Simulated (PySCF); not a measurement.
An unknown is described by computed data only.

Formula: C6H6FNO2.

| Quantity | Value |
| --- | --- |
| 1H NMR | chemical shifts (computed TMS as zero) by class: 8.19 (1 H), 6.63 (1 H), 6.62 (1 H), 4.89 (3 H) ppm [GIAO PBE0/pcSseg-1] |
| 13C NMR | chemical shifts (computed TMS as zero) by class: 167.6 (1 C), 164.2 (1 C), 147.6 (1 C), 111.2 (1 C), 109.1 (1 C), 61.9 (1 C) ppm [GIAO PBE0/pcSseg-1] |
| Rotational structure | rotational constants A, B, C: 2.775, 0.991, 0.734 GHz [GFN2-xTB] |
| NMR, other nuclei | isotropic shieldings of nuclei other than C and H, by class: -41 (1 N), -26 (1 O), 224 (1 O), 290 (1 F) ppm [GIAO PBE0/pcSseg-1] |
| Dipole | 0.90 D [PBE0/pcSseg-1] |

Electronic properties: PySCF, gas phase, density fitting. Levels stand in brackets. One conformer (not necessarily the lowest) at the GFN2-xTB geometry, without solvent, vibrations or thermal averaging. GFN2-xTB frequencies show an imaginary mode (34i cm⁻¹), so this geometry is no minimum at that level. NMR values are class means; diastereotopic atoms form classes of their own.

Question: What is the compound? Reason from the data.

Answer: Numbering: `[CH3:1][O:2][c:3]1[cH:4][c:5]([F:6])[cH:7][cH:8][n+:9]1[O-:10]`. Its formula, C6H6FNO2, gives 4 degrees of unsaturation: 1 ring and 3 π bonds in the structure found (Kekulé form). 6 carbons fall into 6 classes; from least to most shielded: aromatic C–F carbon [C5] (167.6 ppm), aromatic carbon bearing oxygen [C3] (164.2 ppm), aromatic CH next to a ring nitrogen [C8] (147.6 ppm), aromatic CH carbon [C7] (111.2 ppm), aromatic CH carbon [C4] (109.1 ppm), methoxy carbon [C1] (61.9 ppm). Hydrogen classes from least to most shielded: 1 H on an aromatic CH next to a ring nitrogen, C8 (8.19 ppm), 1 H on an aromatic CH carbon, C4 (6.63 ppm), 1 H on an aromatic CH carbon, C7 (6.62 ppm), 3 H on a methoxy carbon, C1 (4.89 ppm, a mean of values up to 1.6 ppm apart in this geometry). The other shieldings belong to: -41 ppm, N-oxide nitrogen [N9]; -26 ppm, N-oxide oxygen [O10]; 224 ppm, aryl ether oxygen [O2]; 290 ppm, aryl fluorine [F6]. The optimised geometry has point group Cs and is an asymmetric top. Structure: `COc1cc(F)cc[n+]1[O-]`. Computed isomers that give other values at the same levels: `N#C[C@@H]1OC[C@@]12CO[C@H]2F` (13C chemical shifts (computed TMS as zero) by class: 119.7 (1 C), 119.4 (1 C), 80.5 (1 C), 78.8 (1 C), 71.3 (1 C), 50.8 (1 C) ppm); `O=CN[C@@H]1C=COC=C1F` (13C chemical shifts (computed TMS as zero) by class: 159.4 (1 C), 157.6 (1 C), 148.9 (1 C), 137.4 (1 C), 110.2 (1 C), 41.4 (1 C) ppm); `C/C=C(\F)C(=O)OCC#N` (13C chemical shifts (computed TMS as zero) by class: 167.1 (1 C), 158.1 (1 C), 131.6 (1 C), 119.4 (1 C), 49.2 (1 C), 14.0 (1 C) ppm). The assignments are read from this structure; whether some other isomer fits the data as well wasn't checked.

Conformer computed: `[CH3:1][O:2][c:3]1[cH:4][c:5]([F:6])[cH:7][cH:8][n+:9]1[O-:10]`: C1–O2–C3–C4 180°.

Run times: 4 timed runs behind this (PBE0/pcSseg-1 NMR shielding; inputs of 16 atoms) took 27 to 50 s of wall time each, on one thread of various Arm Neoverse processors (where recorded). Some hosts were shared with other jobs, which can slow a run.
